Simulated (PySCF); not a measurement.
Question: What does the GFN2-xTB structure of InChI=1S/C2H3NS/c1-3-2-4/h1H3 look like in three dimensions?

Answer: 
```xyz
7
C2H3NS angstrom
C     -0.978   -0.023    0.129
N      0.377    0.347    0.141
C      1.531    0.058    0.117
S      3.084   -0.052    0.104
H     -1.221   -0.573   -0.784
H     -1.574    0.889    0.167
H     -1.216   -0.642    0.999
```

Orientation and origin are arbitrary. Atoms count from 1 in this order. The 4 heavy atoms lie in one plane (0.001 Å rms). The 2 C–N bonds span 1.189 Å (N2=C3, drawn double) to 1.405 Å (C1–N2, drawn single), a spread of 0.216 Å.

Bonds between heavy atoms (Å): C1–N2 1.405, N2=C3 1.189, C3=S4 1.557.

Structure optimised with GFN2-xTB, isolated species.

Point group: Cs (tolerance 0.08 Å). No frequency check.

These are computed values.


Problem. Give a PBE0-D3(BJ)/def2-SVP geometry of hydroxydifluoroborane, `OB(F)F`.

Solution. 
```xyz
5
BF2HO angstrom
O      0.854   -0.594    0.070
B     -0.363   -0.036   -0.021
F     -1.438   -0.791    0.073
F     -0.526    1.268   -0.204
H      1.566    0.048   -0.014
```

Orientation and origin are arbitrary. Atoms count from 1 in this order. The 4 heavy atoms lie in one plane (0.000 Å rms). B2 (three-coordinate boron) is planar (angles 122.0°, 119.8° and 118.3°, sum 360.0°, 0.00 Å off the plane of its three neighbours).

Bonds between heavy atoms (Å): O1–B2 1.342, B2–F3 1.317, B2–F4 1.327.

Computed, not measured: PBE0-D3(BJ)/def2-SVP geometry optimisation, gas phase (PySCF 2.14.0).

Point group: Cs (every atom within 0.08 Å of its image). Whether it is a minimum is left open (no frequencies). The numbers are those of one conformer (H–O1–B2–F3 180°).

Cost: of two timed runs behind this (inputs of 5 to 7 atoms), the shorter took 8.6 s of wall time and the longer 9 s, on one thread of Arm Neoverse V2 (where recorded). For example: PBE0-D3(BJ)/def2-SVP geometry optimisation, 8.6 s. Some hosts were shared with other jobs, which can slow a run.
